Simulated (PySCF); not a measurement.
**Finite-field polarisability of K⁻ (potassium, charge -1)**

[Ar] 4s2, closed-shell 1S. Calculation: PySCF 2.14, in def2-QZVPPD; the non-relativistic Hamiltonian (point nucleus). Frozen: [Ne]. Energy changes in a uniform field (μhartree):

| axis | F (au) | HF | MP2 | CCSD | CCSD(T) |
| --- | --- | --- | --- | --- | --- |
| x | 0.00044 | -98.691 | -68.324 | -75.019 | -74.100 |
| x | 0.00088 | -394.080 | -273.221 | -299.731 | -296.047 |

Question: Derive α along x at CCSD(T) from the two fields.

Answer: With ΔE = −αF²/2 − γF⁴/24, α = −(16 ΔE(F) − ΔE(2F))/(6F²) = 765.8 bohr³.

Question: And the mean polarisability at each level?

Answer: HF 1020, MP2 705.9, CCSD 775.3, CCSD(T) 765.8 bohr³.

The polarisability of an anion needs two sets of diffuse s and p functions; this basis lacks them, so these values show the method and not the converged property.
